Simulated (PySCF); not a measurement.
**Curvature of the energy in the electron number along the 6p block, charge +2**

Calculated with PySCF 2.14, in def2-TZVP with the def2 core potential (60 electrons), ECP: one orbital is emptied in steps, and each cell gives the departure of E from the straight line at half an electron, in eV (from a cubic fit). The exact functional gives zero.

| species | orbital | LDA | PBE | r2SCAN | PBE0 | BHandHLYP | LC-wPBE | wB97X | UHF |
| --- | --- | --- | --- | --- | --- | --- | --- | --- | --- |
| Tl²⁺ | 6s alpha | -1.15 | -1.15 | -1.03 | -0.83 | -0.56 | -0.14 | -0.21 | 0.06 |
| Pb²⁺ | 6s beta | -1.20 | -1.19 | -1.07 | -0.86 | -0.57 | -0.15 | -0.26 | 0.08 |
| Bi²⁺ | 6p alpha | -1.04 | -1.01 | -0.92 | -0.74 | -0.51 | -0.08 | -0.19 | 0.07 |
| Po²⁺ | 6p alpha | -1.11 | -1.07 | -0.98 | -0.78 | -0.53 | -0.11 | -0.20 | 0.09 |
| At²⁺ | 6p alpha | -1.17 | -1.14 | -1.05 | -0.82 | -0.54 | -0.13 | -0.22 | 0.10 |
| Rn²⁺ | 6p beta | -1.16 | -1.12 | -1.00 | -0.81 | -0.54 | -0.11 | -0.30 | 0.15 |

Task: How does the mean departure depend on the functional?

Result: LDA -1.14 eV; PBE -1.11 eV; r2SCAN -1.01 eV; PBE0 -0.81 eV; BHandHLYP -0.54 eV; LC-wPBE -0.12 eV; wB97X -0.23 eV; UHF 0.09 eV. Semilocal functionals are convex (delocalisation error), Hartree-Fock is concave or straight, and exact exchange removes curvature roughly in proportion to its share, so among the functionals the range-separated hybrids usually come closest to zero.

No spin-orbit coupling is included.

Cost: 48 timed runs behind this needed 0.32 to 17 s of wall time each (median 5 s), on one thread of various Arm Neoverse processors. The hosts were shared, so the times are rough.
